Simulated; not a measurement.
Level of theory: the program with CAM-B3LYP-D3(BJ)/def2-SVP // B3LYP-D3(BJ)/def2-SVP. Isolated molecules, 0 K electronic values unless said otherwise.

Reference species: adamantane-like cage (HSi)3(methylSi)O6 (neutral, multiplicity 1).

```yaml
HOMO: -10.59 eV
dipole_moment: 1.17 D
LUMO: 2.23 eV
```

After one change: the HOMO increases by 1.82 eV; the dipole moment goes up by 0.44 D; the LUMO decreases by 2.04 eV.

Question: What was changed between the two runs? The new species is one of these.
(A) adamantane-like cage (HSi)3(ethylSi)O6
(B) adamantane-like cage (HSi)3(phenylSi)O6
(C) adamantane-like cage (HSi)3(trifluoromethylSi)O6
(D) adamantane-like cage (HSi)3(vinylSi)O6

Answer: B, adamantane-like cage (HSi)3(phenylSi)O6
